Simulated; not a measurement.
Pulling on the Sn1–Cl3 bond in ClHSn (SMILES [Cl][SnH]) (multiplicity 1 held, fragments rigid). Energies count from the point at 2.396 Å.
Geometry at that point (charge 0, multiplicity 1):
```xyz
3

Sn    -0.305    -0.300     0.418
H     -1.422    -0.943    -0.819
Cl     0.980     0.939    -1.180
```

R- and RO- levels are restricted; in cc, def2 and unpolarised 6-31G sets they are followed outwards from rest. Active spaces are followed from a long bond inwards. Curves can end on different states.

Frozen-core correlation. Filled d and f shells under p-block atoms count as core.

Codes used: unnamed code (Gaussian orbitals). Each number belongs to the level named beside it. In def2 rows elements past Kr take small-core potentials, without spin–orbit coupling.

R-PBE/def2-TZVPP gives 3.829 eV for the energy at R = 7.667 Å.

**Question.** How do the other levels lie against it? Give each less PBE: R-r2SCAN/def2-TZVPP, R-B3LYP/def2-TZVPP, R-wB97X-V/def2-TZVPP, R-MP2/def2-TZVPP, R-CCSD(T)/def2-TZVPP, SC-NEVPT2 on CASSCF(6,4)/def2-TZVPP, FIC-MRCISD+Q on CASSCF(6,4)/def2-TZVPP.

**Answer.** R-r2SCAN/def2-TZVPP 0.343; R-B3LYP/def2-TZVPP 0.375; R-wB97X-V/def2-TZVPP 1.703; R-MP2/def2-TZVPP 1.477; R-CCSD(T)/def2-TZVPP -13.959; SC-NEVPT2 on CASSCF(6,4)/def2-TZVPP 0.014; FIC-MRCISD+Q on CASSCF(6,4)/def2-TZVPP 0.013 eV. 6 of 7 lie above PBE; the widest gap is to R-CCSD(T)/def2-TZVPP. That curve has turned over and fallen far below its own value at 2.396 Å, which is a failure of restricted coupled cluster on a broken bond and not the bond's true energy.

Doubts at one or more of the structures used: a restricted determinant that unrestricted orbitals would lower (R-PBE/def2-TZVPP, R-r2SCAN/def2-TZVPP, R-B3LYP/def2-TZVPP, R-wB97X-V/def2-TZVPP, R-MP2/def2-TZVPP, R-CCSD(T)/def2-TZVPP); other coupled-cluster roots lie near (R-CCSD(T)/def2-TZVPP); T1 above 0.05 (R-CCSD(T)/def2-TZVPP); active orbitals that take no part (SC-NEVPT2 on CASSCF(6,4)/def2-TZVPP, FIC-MRCISD+Q on CASSCF(6,4)/def2-TZVPP).

The program is an electronic-structure code.
